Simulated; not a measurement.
Species: neutral tantalum. Configuration: [Xe] 4f14 5d4 6s1 (not the ground configuration). Calculated with a radial shooting solver on a logarithmic mesh with Libxc functionals: scalar-relativistic Kohn-Sham, PBE, spin-unpolarised, spherical densities, point nucleus.

Normalised radial functions P(r) = r R(r), r in bohr:

```
   r/bohr * 4d, o 4f (the largest magnitude, 1.54, reaches the edge; | marks zero, & curves that meet)
0.0009338                             &
 0.001096                             &
 0.001276                             &
 0.001485                             &
 0.001729                             &
 0.002029                             &
 0.002362                             &
  0.00275                             &
 0.003201                             &
 0.003757                             &
 0.004373                             &
 0.005091                             &
 0.005927                             &
 0.006956                             &
 0.008097                             &
 0.009427                             &
  0.01097                             &
  0.01288                             &
  0.01499                             &
  0.01745                             o*
  0.02032                             o*
  0.02365                             o*
  0.02776                             o *
  0.03232                             o  *
  0.03762                             o   *
   0.0438                             o    *
  0.05139                             o      *
  0.05983                             |o      *
  0.06965                             |o         *
  0.08109                             | o          *
  0.09516                             | o           *
   0.1108                             |   o           *
    0.129                             |    o         *
   0.1501                             |      o      *
   0.1762                             |         &
   0.2051                             |   *       o
   0.2388                         *   |              o
    0.278                 *           |                 o
   0.3262          *                  |                   o
   0.3798    *                        |                     o
   0.4421  *                          |                     o
   0.5147   *                         |                     o
   0.5992      *                      |                   o
   0.7031           *                 |                 o
   0.8186                *            |              o
   0.9529                     *       |           o
    1.109                        *    |         o
    1.302                           * |      o
    1.516                            *|    o
    1.764                             *  o
    2.054                             * o
     2.41                             *o
    2.806                             *o
    3.267                             &
    3.803                             &
    4.463                             &
    5.195                             &
    6.048                             &
    7.041                             &
    8.263                             &
    9.619                             &
     11.2                             &
```

4d: eigenvalue -220.50 eV, 1 radial node at r = 0.223 bohr, <r> = 0.523 bohr, 90 % of the charge inside 0.785 bohr. 4f: eigenvalue -23.012 eV, 0 radial nodes, <r> = 0.640 bohr, 90 % of the charge inside 1.07 bohr.

Run time: the run behind this needed 0.23 s (wall time) on one thread (processor not recorded).
